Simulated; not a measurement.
All-electron atom: Po I in [Hg] 6p4. All-electron calculation, Dirac Kohn-Sham, SOGGA, spin-unpolarised, spherical densities, point nucleus; open shells fill j = l - 1/2 first. Program: a radial shooting solver on a logarithmic mesh with Libxc functionals.

Radial electron density D(r) = 4 pi r^2 rho(r):

| r (bohr) | D(r) (e/bohr) |
|---|---|
| 0.001757 | 30.97 |
| 0.002045 | 37.50 |
| 0.0024 | 45.47 |
| 0.002794 | 54.09 |
| 0.003253 | 63.65 |
| 0.003787 | 73.96 |
| 0.004444 | 85.29 |
| 0.005173 | 95.99 |
| 0.006023 | 106.0 |
| 0.007068 | 114.9 |
| 0.008228 | 121.1 |
| 0.009579 | 124.3 |
| 0.01115 | 124.3 |
| 0.01309 | 121.2 |
| 0.01523 | 116.5 |
| 0.01774 | 111.9 |
| 0.02081 | 110.0 |
| 0.02423 | 113.1 |
| 0.02821 | 122.0 |
| 0.03284 | 135.2 |
| 0.03853 | 149.5 |
| 0.04486 | 157.9 |
| 0.05222 | 157.1 |
| 0.06129 | 146.7 |
| 0.07135 | 133.5 |
| 0.08306 | 126.3 |
| 0.09669 | 130.4 |
| 0.1135 | 143.1 |
| 0.1321 | 150.6 |
| 0.1538 | 142.2 |
| 0.1805 | 117.5 |
| 0.2101 | 94.48 |
| 0.2446 | 86.90 |
| 0.2847 | 94.62 |
| 0.3341 | 102.6 |
| 0.389 | 95.51 |
| 0.4528 | 74.57 |
| 0.5314 | 50.65 |
| 0.6186 | 36.22 |
| 0.7202 | 30.16 |
| 0.8384 | 27.05 |
| 0.9839 | 22.55 |
| 1.145 | 16.93 |
| 1.333 | 11.72 |
| 1.565 | 7.824 |
| 1.822 | 5.540 |
| 2.121 | 4.058 |
| 2.469 | 2.933 |
| 2.897 | 1.948 |
| 3.373 | 1.197 |
| 3.927 | 0.6545 |
| 4.608 | 0.3023 |
| 5.364 | 0.1269 |
| 6.245 | 0.04584 |
| 7.27 | 0.01374 |
| 8.532 | 0.003051 |
| 9.932 | 0.0005672 |

D(r) has 4 maxima, at r = 0.0104, 0.0478, 0.133, 0.340 bohr, and minima at 0.0205, 0.0851, 0.241 bohr, inside which lie 2.03, 11.02, 30.08 electrons.

Run time: the calculation behind this took 0.2 s of wall time on one thread of Arm Neoverse V2. The host was shared, so the time is rough.
